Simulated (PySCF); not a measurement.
ClF, charge +1, doublet, geometry from GFN2-xTB (a state made from the parent by changing its charge; the spin is typed, not shown lowest). Base run: CASSCF(5,4)/6-31G* run with PySCF.

Here is a job for PySCF.
```python
from pyscf import gto, scf, mcscf
import numpy

mol = gto.Mole()
mol.atom = '''
    F    -0.000000   -0.000000   -1.046101
    Cl    0.000000    0.000000    0.553818
'''
mol.basis = '6-31g*'
mol.charge = 1
mol.spin = 1
mol.verbose = 4
mol.build()

mf = scf.ROHF(mol)
mf.kernel()
mc = mcscf.CASSCF(mf, 4, 5)
mc.fix_spin_(ss=0.75)
mc.kernel()
occ = numpy.linalg.eigvalsh(mc.fcisolver.make_rdm1(mc.ci, mc.ncas, mc.nelecas))[::-1]
ss = mc.fcisolver.spin_square(mc.ci, mc.ncas, mc.nelecas)[0]
print('natural occupations', occ.round(4), ' <S^2>', round(ss, 4))
```

Each row names what was changed in the base input (with any setting that the change needs).

| change | ΔE vs base (mEh) | natural occupations | <S^2> of the state |
|---|---|---|---|
| base | 0.000 | 1.97 1.93 1.02 0.07 | 0.75 |
| active space = 9 electrons, 7 orbitals | -29.604 | 2.00 1.99 1.98 1.94 1.02 0.07 0.01 | 0.75 |
| state_average = 2 states | ? | - | - |
| active space = 9 electrons, 9 orbitals | -80.158 | 1.99 1.99 1.97 1.94 1.02 0.07 0.01 0.01 0.01 | 0.75 |
| active space = 3 electrons, 5 orbitals | ? | ? | 0.75 |
| orbitals = fixed (CASCI) | 34.405 | 2.00 1.96 1.00 0.04 | 0.75 |
| active space = 5 electrons, 5 orbitals | 6.862 | 1.99 1.94 1.00 0.07 0.01 | 0.75 |
| active space = 5 electrons, 6 orbitals | ? | ? | 0.75 |
| orbitals = fixed (CASCI); correction = SC-NEVPT2 | -253.9 | 2.00 1.96 1.00 0.04 | 0.75 |
| fix_spin_ = off | 0.000 | 1.97 1.93 1.02 0.07 | 0.75 |
| correction = SC-NEVPT2 | -253.0 | 1.97 1.93 1.02 0.07 | 0.75 |

Question: Some entries are withheld; supply them.

Answer: 
- state_average = 2 states, ΔE vs base (mEh): 16.098
- active space = 3 electrons, 5 orbitals, ΔE vs base (mEh): 28.160
- active space = 3 electrons, 5 orbitals, natural occupations: 1.98 1.00 0.01 0.01 0.01
- active space = 5 electrons, 6 orbitals, ΔE vs base (mEh): -3.586
- active space = 5 electrons, 6 orbitals, natural occupations: 1.98 1.93 1.00 0.07 0.01 0.01

Active orbitals are taken around the Fermi level unless the row says otherwise; CASSCF can end in different local minima, and two programs can end on different orbitals. The run with 5 electrons in 5 orbitals did end in a higher local minimum: it lies above the base, although an added orbital can only lower the fully optimised energy. The other active spaces aren't shown to be at their lowest minima either. State-averaged rows give the lowest state.

Open shells are given as the SCF converged; they aren't shown to be the lowest states, and a large step between rows can be another state.
